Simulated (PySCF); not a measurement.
Spectrum to structure. Method used: PySCF, TDDFT wB97X-D/def2-SVPD, vertical, gas phase, core orbitals frozen in the response. Geometries: GFN2-xTB, one conformer each.

| state | E (eV) | f | main configurations (H = HOMO, L = LUMO) |
| --- | --- | --- | --- |
| S1 | 5.46 | 0.098 | H→L (93%) |
| S2 | 5.57 | 0.0004 | H-1→L (96%) |
| S3 | 5.83 | 0.0005 | H→L+1 (81%) |
| S4 | 6.48 | 0.044 | H-2→L (78%), H→L+4 (10%) |
| S5 | 6.77 | 0.0005 | H→L+2 (40%), H→L+3 (34%) |
| S6 | 6.98 | 0.0017 | H-2→L+1 (74%) |
| S7 | 7.23 | 0.088 | H→L+4 (27%), H-1→L+1 (25%), H→L+2 (17%) |
| S8 | 7.26 | 0.033 | H→L+3 (30%), H→L+2 (25%), H→L+6 (12%) |

Orbital energies (eV): HOMO-3 -11.78, HOMO-2 -9.87, HOMO-1 -9.62, HOMO -8.47, LUMO 1.17, LUMO+1 1.95, LUMO+2 2.25.

Question: Which candidate is it? All have the formula C6H9NS.
A. `CN(C)c1cccs1`
B. `CCc1nc(C)cs1`
C. `CN(CC#C)C(C)=S`

Answer: B. Its S1, at 5.46 eV, is the highest among the candidates; the nearest of the others has S1 at 4.93 eV. S1 is HOMO→LUMO (93%). Löwdin shares by element: HOMO carbon 62% or more, sulfur 16% (atoms not listed hold the other 22%); LUMO carbon 39% or more, sulfur 22%, nitrogen 15% (atoms not listed hold the other 24%). At the same level the other candidates give, for their lowest levels:
- `C#CCN(C)C(C)=S`: 3.51 eV (f 0.000); 5.12 eV (f 0.273); 6.01 eV (f 0.066); 6.33 eV (f 0.011); 6.37 eV (f 0.052); T1 3.23 eV; HOMO -7.76, LUMO 0.90 eV
- `CN(C)c1cccs1`: 4.93 eV (f 0.193); 5.13 eV (f 0.001); 5.57 eV (f 0.022); 6.05 eV (f 0.008); 6.30 eV (f 0.004); T1 3.46 eV; HOMO -7.14, LUMO 1.80 eV

Shape of the structure used: `[CH3:1][CH2:2][c:3]1[n:4][c:5]([CH3:6])[cH:7][s:8]1`: C1–C2–C3–N4 112°.
Triplets come from the Tamm–Dancoff approximation.

Cost: 3 timed runs behind this (TDDFT wB97X-D/def2-SVPD; inputs of 17 atoms) took 57 s to 1.8 min of wall time each, on one thread of Arm Neoverse V1 (where recorded). Some hosts were shared with other jobs, which can slow a run.
